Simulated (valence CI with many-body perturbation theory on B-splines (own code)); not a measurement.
## Level structure of Lv CII

Computed by configuration interaction combined with many-body perturbation theory (CI+MBPT): five valence electrons over a frozen Dirac-Fock core [Ne], radial functions for each j: 9 s, 9 p, 8 d, 6 f, 3 g, 1 h, with the one-electron correlation potential Σ1 (screened to all orders), the two-electron term Σ2, the three-electron term Σ3, Breit, model QED; selected single and double excitations, second order for the rest (own B-spline code, finite nucleus).

The last digits are not significant, and no measured levels were compared; by estimate large intervals hold to a few tenths of a per cent, small ones and those within an open d or f shell to about a per cent. Among the levels kept, up to 630 cm⁻¹ of a level comes from second order outside the variational space, and about a tenth of that is noise between levels of different J, which matters for small intervals. The start configuration was taken from a lighter ion of the sequence.

Levels 1 to 45 of 53, with energies above the lowest level, (3s^2 3p1/2^2 3p3/2) J=3/2. "Leading %" is the weight of the configuration and term that name the level; weights of strongly mixed levels are sums over their largest components and can fall short. In the jj column 3d3/2^4 stands for four electrons in 3d with j = 3/2. Lifetimes count E1, E2, E3, M1 and M2 decay at the calculated energies, and are blank where another channel may lead or the interval is too uncertain; long ones can be off by a factor of two.

| No. | Configuration | Term | J | E (× 10³ cm⁻¹) | Leading % | Lifetime | Leading jj | Second component |
| --- | --- | --- | --- | --- | --- | --- | --- | --- |
| 1 | 3s2.3p3 | 2P° | 3/2 | 0.00 | 50 |  | 3s^2 3p1/2^2 3p3/2 (100 %) | 28 % 3s2.3p3 2D° |
| 2 | 3s2.3p2.3d | 2D | 3/2 | 3349.6 | 44 | 27.7 ps | 3s^2 3p1/2^2 3d3/2 (100 %) | 32 % 3s2.3p2.3d 4F |
| 3 | 3s2.3p2.3d | 2D | 5/2 | 8694.1 | 37 | 233 fs | 3s^2 3p1/2^2 3d5/2 (100 %) | 18 % 3s2.3p2.3d 4D |
| 4 | 3s2.3p3 | 4S° | 3/2 | 29388 | 55 | 2.62 ps | 3s^2 3p1/2 3p3/2^2 (100 %) | 44 % 3s2.3p3 2D° |
| 5 | 3s2.3p3 | 2D° | 5/2 | 29516 | 100 | 3.78 ps | 3s^2 3p1/2 3p3/2^2 (100 %) |  |
| 6 | 3s2.3p3 | 2P° | 1/2 | 29757 | 100 | 3.92 ps | 3s^2 3p1/2 3p3/2^2 (100 %) |  |
| 7 | 3s.3p4 | 4P | 5/2 | 32151 | 64 | 31.4 fs | 3s 3p1/2^2 3p3/2^2 (94 %) | 31 % 3s.3p4 2D |
| 8 | 3s.3p4 | 2P | 3/2 | 32489 | 29 | 18.7 fs | 3s 3p1/2^2 3p3/2^2 (53 %) | 18 % 3s.3p4 2D |
| 9 | 3s.3p4 | 2S | 1/2 | 32582 | 50 | 19.4 fs | 3s 3p1/2^2 3p3/2^2 (75 %) | 17 % 3s.3p4 4P |
| 10 | 3s2.3p2.3d | 4F | 5/2 | 32639 | 46 | 3.80 ps | 3s^2 3p1/2 3p3/2 3d3/2 (98 %) | 42 % 3s2.3p2.3d 2F |
| 11 | 3s2.3p2.3d | 4D | 1/2 | 32719 | 72 | 729 fs | 3s^2 3p1/2 3p3/2 3d3/2 (93 %) | 14 % 3s2.3p2.3d 2P |
| 12 | 3s2.3p2.3d | 4F | 3/2 | 32724 | 26 | 32.7 fs | 3s^2 3p1/2 3p3/2 3d3/2 (84 %) | 25 % 3s2.3p2.3d 4D |
| 13 | 3s2.3p2.3d | 2G | 7/2 | 32786 | 59 | 18.9 ps | 3s^2 3p1/2 3p3/2 3d3/2 (100 %) | 25 % 3s2.3p2.3d 2F |
| 14 | 3s2.3p2.3d | 2D | 5/2 | 33318 | 38 | 3.43 fs | 3s^2 3p1/2 3p3/2 3d3/2 (96 %) | 24 % 3s2.3p2.3d 2F |
| 15 | 3s2.3p2.3d | 2P | 1/2 | 33523 | 33 | 2.36 fs | 3s^2 3p1/2 3p3/2 3d3/2 (82 %) | 26 % 3s2.3p2.3d 4P |
| 16 | 3s2.3p2.3d | 2D | 3/2 | 33574 | 25 | 1.58 fs | 3s^2 3p1/2 3p3/2 3d3/2 (69 %) | 18 % 3s2.3p2.3d 4P |
| 17 | 3s.3p3.3d | 4D° | 5/2 | 35440 | 28 | 975 fs | 3s 3p1/2^2 3p3/2 3d3/2 (98 %) | 15 % 3s.3p3.3d 6D° |
| 18 | 3s.3p3.3d | 4D° | 3/2 | 35460 | 30 | 143 fs | 3s 3p1/2^2 3p3/2 3d3/2 (98 %) | 17 % 3s.3p3.3d 6D° |
| 19 | 3s.3p3.3d | 4P° | 1/2 | 35513 | 47 | 894 fs | 3s 3p1/2^2 3p3/2 3d3/2 (99 %) | 22 % 3s.3p3.3d 6D° |
| 20 | 3s.3p3.3d | 2F° | 7/2 | 35601 | 29 | 1.96 ps | 3s 3p1/2^2 3p3/2 3d3/2 (99 %) | 21 % 3s.3p3.3d 4F° |
| 21 | 3s.3p3.3d | 2D° | 3/2 | 35829 | 21 | 20.7 fs | 3s 3p1/2^2 3p3/2 3d3/2 (83 %) | 12 % 3s.3p3.3d 4D° |
| 22 | 3s2.3p.3d2 | 4G° | 5/2 | 35880 | 24 | 20.2 fs | 3s 3p1/2^2 3p3/2 3d3/2 (52 %) | 16 % 3s.3p3.3d 2F° |
| 23 | 3s.3p3.3d | 4D° | 1/2 | 36014 | 37 | 9.28 fs | 3s 3p1/2^2 3p3/2 3d3/2 (83 %) | 27 % 3s.3p3.3d 2P° |
| 24 | 3s2.3p.3d2 | 4G° | 5/2 | 36268 | 25 | 3.32 fs | 3s^2 3p1/2 3d3/2^2 (51 %) | 15 % 3s.3p3.3d 2F° |
| 25 | 3s2.3p.3d2 | 2P° | 1/2 | 36905 | 42 | 2.53 fs | 3s^2 3p1/2 3d3/2^2 (83 %) | 29 % 3s2.3p.3d2 4D° |
| 26 | 3s2.3p.3d2 | 2D° | 3/2 | 37014 | 35 | 1.58 fs | 3s^2 3p1/2 3d3/2^2 (81 %) | 25 % 3s2.3p.3d2 4F° |
| 27 | 3s2.3p2.3d | 4D | 7/2 | 37803 | 49 | 4.40 ps | 3s^2 3p1/2 3p3/2 3d5/2 (100 %) | 36 % 3s2.3p2.3d 4F |
| 28 | 3s2.3p2.3d | 2G | 9/2 | 37953 | 66 | 24.3 ps | 3s^2 3p1/2 3p3/2 3d5/2 (100 %) | 34 % 3s2.3p2.3d 4F |
| 29 | 3s2.3p2.3d | 2P | 3/2 | 38004 | 49 | 284 fs | 3s^2 3p1/2 3p3/2 3d5/2 (100 %) | 22 % 3s2.3p2.3d 4P |
| 30 | 3s2.3p2.3d | 2F | 5/2 | 38054 | 41 | 317 fs | 3s^2 3p1/2 3p3/2 3d5/2 (100 %) | 25 % 3s2.3p2.3d 2D |
| 31 | 3s2.3p2.3d | 4P | 5/2 | 38249 | 43 | 123 fs | 3s^2 3p1/2 3p3/2 3d5/2 (99 %) | 36 % 3s2.3p2.3d 2D |
| 32 | 3s2.3p2.3d | 2F | 7/2 | 38316 | 70 | 139 fs | 3s^2 3p1/2 3p3/2 3d5/2 (100 %) | 18 % 3s2.3p2.3d 4F |
| 33 | 3s2.3p2.3d | 2D | 3/2 | 38455 | 59 | 196 fs | 3s^2 3p1/2 3p3/2 3d5/2 (100 %) | 23 % 3s2.3p2.3d 2P |
| 34 | 3s2.3p2.3d | 2P | 1/2 | 38475 | 54 | 166 fs | 3s^2 3p1/2 3p3/2 3d5/2 (99 %) | 39 % 3s2.3p2.3d 2S |
| 35 | 3s.3p2.3d2 | 4F | 3/2 | 38883 | 44 | 4.11 ps | 3s 3p1/2^2 3d3/2^2 (100 %) | 21 % 3s.3p2.3d2 6G |
| 36 | 3s.3p2.3d2 | 4F | 5/2 | 39038 | 21 | 1.61 ps | 3s 3p1/2^2 3d3/2^2 (100 %) | 11 % 3s.3p2.3d2 2F |
| 37 | 3s.3p2.3d2 | 4P | 1/2 | 39368 | 41 | 2.82 ps | 3s 3p1/2^2 3d3/2^2 (100 %) | 18 % 3s.3p2.3d2 2P |
| 38 | 3s.3p3.3d | 4F° | 9/2 | 40542 | 52 | 9.57 ps | 3s 3p1/2^2 3p3/2 3d5/2 (100 %) | 23 % 3s.3p3.3d 6D° |
| 39 | 3s.3p3.3d | 2D° | 5/2 | 40820 | 30 | 38.4 fs | 3s 3p1/2^2 3p3/2 3d5/2 (97 %) | 21 % 3s.3p3.3d 4D° |
| 40 | 3s.3p3.3d | 4D° | 7/2 | 40923 | 36 | 133 fs | 3s 3p1/2^2 3p3/2 3d5/2 (97 %) | 26 % 3s.3p3.3d 2F° |
| 41 | 3s.3p3.3d | 2D° | 3/2 | 41002 | 36 | 48.9 fs | 3s 3p1/2^2 3p3/2 3d5/2 (95 %) | 16 % 3s.3p3.3d 4D° |
| 42 | 3s.3p3.3d | 2F° | 7/2 | 41103 | 27 | 10.8 fs | 3s 3p1/2^2 3p3/2 3d5/2 (83 %) | 18 % 3s.3p3.3d 4D° |
| 43 | 3s2.3p.3d2 | 4F° | 5/2 | 41284 | 18 | 44.4 fs | 3s 3p1/2^2 3p3/2 3d5/2 (52 %) | 12 % 3s.3p3.3d 2D° |
| 44 | 3s.3p3.3d | 2P° | 1/2 | 41317 | 45 | 188 fs | 3s 3p1/2^2 3p3/2 3d5/2 (94 %) | 21 % 3s.3p3.3d 4D° |
| 45 | 3s.3p3.3d | 2P° | 3/2 | 41340 | 28 | 15.6 fs | 3s 3p1/2^2 3p3/2 3d5/2 (82 %) | 11 % 3s.3p3.3d 2D° |

The ionisation energy to 3s2.3p2 3P_0 of the next ion comes out as 17486 eV. All 53 levels together are meant to be complete up to 42994 × 10³ cm⁻¹.

Run time: the run behind this took 2.7 min on one thread of Arm Neoverse V1. The host was shared with other jobs, which can slow a run.
